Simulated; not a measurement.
Values are calculated unless marked as measured or tabulated.
Question: These are the eigenvalues of the occupied orbitals of an atom or ion with whole-number occupations (eV). Level of theory: scalar-relativistic Kohn-Sham, PBE, spin-polarised, spherical densities, finite nucleus; Fermi nuclear charge, rms radius of each element as measured or else 0.836 A^(1/3) + 0.57 fm (a radial shooting solver on a logarithmic mesh with Libxc functionals).

orbital  eigenvalue
1s        -129853.9
2s        -28093.09
2p        -23869.11
3s        -10165.83
3p        -8983.834
3d        -8058.239

Which element is it, and in what charge state? The configuration may be excited. Open shells, if any, are filled with parallel spins first.

Answer: Z = 95, americium, charge +67: Am67+ in [Ar] 3d10. The list shows which subshells hold electrons but not how many an open one holds; the 1s level, -4772 hartree, gives Z - s = 97.7 by -(Z - s)^2/2, which with screening and relativity narrows Z to a few neighbours, and the depths of the outer levels then fix element, charge and occupations together.

The calculation behind this needed 0.15 s on one thread (processor not recorded).
